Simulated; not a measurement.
The numbers below are computed, except where a source is named.
All-electron atom: the plutonium ion Pu+ in [Rn] 5f5.75 7s1.25 (fractional occupations, a model configuration). Code: a radial shooting solver on a logarithmic mesh with Libxc functionals. Model: scalar-relativistic Kohn-Sham, PBE, spin-unpolarised, spherical densities, point nucleus.

Normalised radial functions P(r) = r R(r), r in bohr:

```
   r/bohr * 5s, o 6s (the largest magnitude, 1.52, reaches the edge; | marks zero, & curves that meet)
0.0007345                             |o*
 0.001003                             |o *
 0.001382                             | o*
 0.001903                             | o *
 0.002621                             | o  *
  0.00358                             | o  *
 0.004931                             | o  *
  0.00679                             | o  *
 0.009276                             | o *
  0.01277                             |&
  0.01759                           *o|
  0.02423                       *  o  |
   0.0331                     *   o   |
  0.04558                       *  o  |
  0.06277                             o*
  0.08575                             |   o    *
   0.1181                             |    o    *
   0.1626                            &|
    0.224              *       o      |
    0.306                  *      o   |
   0.4214                             |      o    *
   0.5803                             |        o                 *
   0.7927                          o  |                    *
    1.092             o               |       *
    1.503            o                |*
     2.07                    o        *
    2.828                          o  *
    3.895                             &
    5.364                             &
    7.328                             &
    10.09                             &
```

5s: eigenvalue -344.84 eV, 4 radial nodes at r = 0.0148, 0.0613, 0.159, 0.360 bohr, <r> = 0.639 bohr, 90 % of the charge inside 0.901 bohr. 6s: eigenvalue -56.279 eV, 5 radial nodes at r = 0.0148, 0.0611, 0.157, 0.345, 0.746 bohr, <r> = 1.41 bohr, 90 % of the charge inside 2.01 bohr.

Run time: the run behind this needed 0.26 s of wall time on one thread (processor not recorded).
